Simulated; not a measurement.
`CC1(O)C[SiH2]1`. The species carries charge 0 and has multiplicity 1.

Cartesian coordinates in Å:
```
C -0.115 1.034 -1.118
C 0.373 0.048 -0.093
O 1.772 -0.096 -0.060
C -0.193 0.186 1.317
Si -0.690 -1.395 0.481
H 0.166 0.725 -2.129
H 0.319 2.021 -0.925
H -1.204 1.126 -1.093
H 2.045 -0.554 -0.859
H -0.916 0.981 1.474
H 0.555 0.118 2.101
H -0.033 -2.648 0.911
H -2.079 -1.545 -0.007
```

(1) What are the harmonic wavenumbers in cm⁻¹ at PBE0-D4/def2-TZVP (finite differences of forces, unscaled)? (Best estimate.)

(2) Is this a minimum?

(3) Give the ideal-gas thermochemistry at 298.15 K and 1 bar (rigid rotor, harmonic oscillator; point group C1, symmetry number 1).

Results:

(1) The calculation gave: 162, 253, 299, 326, 361, 420, 477, 552, 582, 628, 658, 798, 846, 918, 951, 980, 988, 1084, 1198, 1243, 1339, 1399, 1410, 1472, 1485, 2245, 2274, 3028, 3100, 3120, 3131, 3218, 3852.

(2) Yes, all 33 modes are real.

(3) Zero-point energy 267.9 kJ/mol; H(298) − E = 287.9 kJ/mol; entropy 326.6 J/(mol·K), of which translation 164.7, rotation 109.6, vibration 52.3; G(298) − E = 190.6 kJ/mol.

Wall times of runs on this molecule (13 atoms): PBE0-D4/def2-TZVP relaxation, 29 s; PBE0-D4/def2-TZVP vibrational analysis, 2.1 min. They ran on 4 threads of Arm Neoverse V2 (where recorded). Some hosts were shared with other jobs. The program was a development build.
